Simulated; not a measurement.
Strength of the Si–H bond: SiH(OH)2(SiH3) → Si(OH)2(SiH3) + H

Species: SiH(OH)2(SiH3), singlet; Si(OH)2(SiH3), doublet; H atom, doublet. 

Shapes, held fixed at every level: PBE0-D4/def2-TZVP. Flexible molecules stand in one conformer, not always the lowest. Programs: an electronic-structure code. The zero-point and thermal change to 298 K, harmonic and unscaled (PBE0-D4/def2-TZVP), is -18.6 kJ/mol.

| level | kind | ΔH(298 K) (kJ/mol) | less CCSD(T)/CBS estimate | core time (sum over the molecules) |
| --- | --- | --- | --- | --- |
| HF/def2-TZVPP | Hartree–Fock | +304.9 | -81.7 | – |
| B3LYP-D4/def2-TZVPP | global hybrid | +372.8 | -13.8 | 22 s |
| BHLYP-D4/def2-TZVPP | global hybrid | +378.8 | -7.8 | 16 s |
| r2SCAN0-D4/def2-TZVPP | global hybrid | +366.1 | -20.5 | 24 s |
| wB97X-V/def2-TZVPP | range-separated hybrid | +382.4 | -4.2 | 35 s |
| MP2/def2-TZVPP | perturbation theory | +373.3 | -13.3 | – |
| CCSD(T)/CBS estimate | coupled cluster or CI | +386.6 | 0.0 | 7.1 min |

The highest level, CCSD(T)/CBS estimate, gives ΔH(298 K) = +386.6 kJ/mol; the levels span +304.9 to +386.6. The column of differences is taken from that level and isn't an error. Hartree–Fock misses the correlation of the pair that is broken and comes out low. No measured value is set beside it here. Open shells run unrestricted unless RO is named. The CBS estimate extrapolates MP2 from def2-TZVPP and def2-QZVPP and adds CCSD(T) − MP2 in the triple-zeta set, cores frozen. Core time is wall time times threads, on shared x86 and Arm servers, and rough.

Cost: 17 of the runs behind this (inputs of 4 to 11 atoms) took 0.7 s to 7 min of wall time each (median 6.5 s), on 2 to 4 threads of various AMD EPYC, Arm Neoverse and Intel Xeon processors (where recorded), plus one NVIDIA H100 GPU for 2 of the runs. Some hosts and some GPUs were shared, so the times are rough. The program was a development build.
